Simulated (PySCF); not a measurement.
Static response to an electric field

Compound: Ga(CNMe)F3, C2H3F3GaN.
Cartesian coordinates in Å at the PBE0-D3(BJ)/def2-SVP level; atoms count from 1:
```xyz
10
C2H3F3GaN angstrom
Ga    -0.0078   -0.0166   -2.4178
C      0.0370   -0.0149   -0.3075
N      0.0339   -0.0086    0.8478
C      0.0297    0.0012    2.2564
H     -1.0078   -0.0272    2.6166
H      0.5189    0.9171    2.6150
H      0.5729   -0.8784    2.6281
F      1.7044   -0.0228   -2.7964
F     -0.8732    1.4797   -2.7181
F     -0.8836   -1.5062   -2.7197
```

Level: PBE0/def2-SVPD (PySCF), static field, nuclei fixed, core orbitals frozen in the response. The polarisability tensor in these axes (au):

```
x   45.75  0.00  0.09
y    0.00 45.78  0.12
z    0.09  0.12 72.07
```

What are the eigenvalues, a third of the trace, and Δα (Δα² = ½Σ(αi − αj)² over the three pairs)?

Principal values 45.75, 45.78 and 72.07 au; mean 54.53 au = 8.08 Å³ = 8.99 × 10⁻⁴⁰ C²·m²/J; Δα = 26.30 au (48 % of the mean).

What is the dipole moment, and where does it point?

(0.12, 0.03, 10.01) D, 10.01 D in size, pointing from the negative to the positive side. Measured along this direction, the outermost atoms are F8, F10 and F9 at the negative end and H7, H6 and H5 at the positive end.

Refractivity n − 1 of an ideal gas of it at 500 K and 1 atm, from the electronic α?

N = p/kT = 1.4678 × 10¹⁹ cm⁻³, so n − 1 = 2π × N × 8.08 × 10⁻²⁴ cm³ = 745 × 10⁻⁶ at long wavelengths, for an ideal gas.

In a dilute gas of rigid molecules at 350 K, how does the orientational term μ²/3kT compare with the electronic polarisability?

In Gaussian units μ²/3kT = 690.86 Å³ against 8.08 Å³, a ratio of 85.49; the Debye molar polarisation (4π/3)N_A(α + μ²/3kT) is 1763.1 cm³/mol, leaving out the vibrational part.

What molar refraction does this α imply?

Lorentz–Lorenz: R = (4π/3)N_A α = 2.5225 cm³/(mol·Å³) × 8.08 Å³ = 20.4 cm³/mol, in the limit of long wavelengths.

Give the eigenvalues of the traceless quadrupole moment Θ = ½Σq(3rr − r²1), origin at the centre of nuclear charge.

-15.46, -15.44, 30.90 D·Å. The values depend on the origin, since the dipole doesn't vanish. The electronic extent ⟨r²⟩ about the same centre is 1291 bohr², a root-mean-square distance of 2.13 Å for the 80 electrons.

Isolated species at its PBE0-D3(BJ)/def2-SVP geometry, gas phase. The calculation is non-relativistic, for gallium too.

The TDDFT PBE0/def2-SVPD run behind this (10 atoms in its input) took 28 s of wall time on one thread of Intel Xeon 6975P-C, with a peak memory of 0.87 GiB. The host was shared, so the time is rough.
